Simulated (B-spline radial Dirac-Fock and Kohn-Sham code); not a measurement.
**X-ray form factors of uranium in several charge states**

Level of theory: Dirac-Fock densities; a B-spline atomic structure program.

Configurations: U⁵⁵⁺ [Kr] 4d1; U⁵⁶⁺ [Ar] 3d10 4s2 4p6; U⁵⁷⁺ [Ar] 3d10 4s2 4p5; U⁵⁹⁺ [Ar] 3d10 4s2 4p3. The first column is f₀ of U⁵⁵⁺, the others are differences from it.

| s (Å⁻¹) | U⁵⁵⁺ | Δ U⁵⁶⁺ | Δ U⁵⁷⁺ | Δ U⁵⁹⁺ |
| --- | --- | --- | --- | --- |
| 0 | 37.000 | -1.000 | -2.000 | -4.000 |
| 0.05 | 36.975 | -0.998 | -1.996 | -3.992 |
| 0.1 | 36.899 | -0.992 | -1.984 | -3.968 |
| 0.15 | 36.774 | -0.981 | -1.963 | -3.928 |
| 0.2 | 36.600 | -0.967 | -1.935 | -3.872 |
| 0.25 | 36.378 | -0.949 | -1.899 | -3.802 |
| 0.3 | 36.110 | -0.928 | -1.856 | -3.717 |
| 0.35 | 35.798 | -0.903 | -1.807 | -3.619 |
| 0.4 | 35.444 | -0.874 | -1.751 | -3.509 |
| 0.45 | 35.051 | -0.843 | -1.689 | -3.387 |
| 0.5 | 34.621 | -0.810 | -1.622 | -3.255 |
| 0.6 | 33.661 | -0.736 | -1.476 | -2.966 |
| 0.7 | 32.591 | -0.657 | -1.317 | -2.651 |
| 0.8 | 31.434 | -0.574 | -1.151 | -2.322 |
| 0.9 | 30.218 | -0.490 | -0.984 | -1.990 |
| 1 | 28.968 | -0.409 | -0.821 | -1.663 |
| 1.1 | 27.706 | -0.332 | -0.665 | -1.352 |
| 1.2 | 26.453 | -0.260 | -0.521 | -1.062 |
| 1.4 | 24.043 | -0.140 | -0.278 | -0.572 |
| 1.6 | 21.839 | -0.055 | -0.104 | -0.217 |

Values without a named source are computed, but for edge energies of neutral atoms, which are taken from tables.
